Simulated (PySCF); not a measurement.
# Unknown compound

The spectra below were simulated for a compound C₅H₄N₄.

¹H NMR (300 MHz, computed): δ 7.52 (s, 1H), 3.04 (s, 3H).

¹³C{¹H} NMR (computed): δ 163.0 (C), 140.9 (C), 129.0 (CH), 121.3 (C), 24.6 (CH3).

Non-relativistic Hamiltonian, equivalent nuclei averaged, single conformer, no solvent. NMR shieldings at PBE0/pcSseg-1/GIAO; geometry: GFN2-xTB; J: B3LYP/pcJ-1 (without the spin–dipole term); PySCF 2.14.0 with density-fitted response routines.

δ = σ(ref) − σ, references computed at the same level: TMS for ¹H (σref 31.72), ¹³C (σref 186.93).

Which of these isomers gave the spectra?
A. Cc1cc(C#N)nnn1
B. Cc1nncc(C#N)n1
C. Cc1nnncc1C#N

Answers

A. 

Rings plus π bonds: 6 (1 ring in the answer). 5 carbon signals for 5 carbons: no two carbons are equivalent. Carbon types of the structure: 3 × C, 1 × CH, 1 × CH3, which accounts for all hydrogens. δC 163.0, 140.9: substituted aromatic carbon next to a ring nitrogen. δC 129.0: aromatic CH; the aromatic region. δC 121.3: nitrile carbon; C≡N carbons fall here, among the sp2 signals but without a proton. δC 24.6: methyl carbon on an aromatic ring; a saturated carbon with 1 carbon neighbour and no heteroatom attached. δH 3.04: hydrogen on a methyl carbon on an aromatic ring; benzylic-type position, deshielded by the ring.

The others: Cc1nnncc1C#N has carbons computed at 163.3, 152.2, 119.6, 110.3, 24.7; Cc1nncc(C#N)n1 has carbons computed at 173.1, 156.4, 139.2, 120.5, 26.8.

Shifts are as computed. Against solution values, carbons near 30 ppm lie about +3 ppm off and those near 130 ppm about +5 ppm. Of 1211 compounds with measured shifts, 218 miss one by over three times the rms of a fit or turn the order of signals round; such compounds aren't used in these exercises.

Wall times with 13 atoms in the input: PBE0/pcSseg-1 NMR shielding (3 runs), 21 to 27 s each; B3LYP/pcJ-1 indirect spin-spin coupling, 57 s. They ran on one thread of Arm Neoverse V1 or Arm Neoverse V2 (where recorded). This isn't a like-for-like benchmark. Some hosts were shared with other jobs.
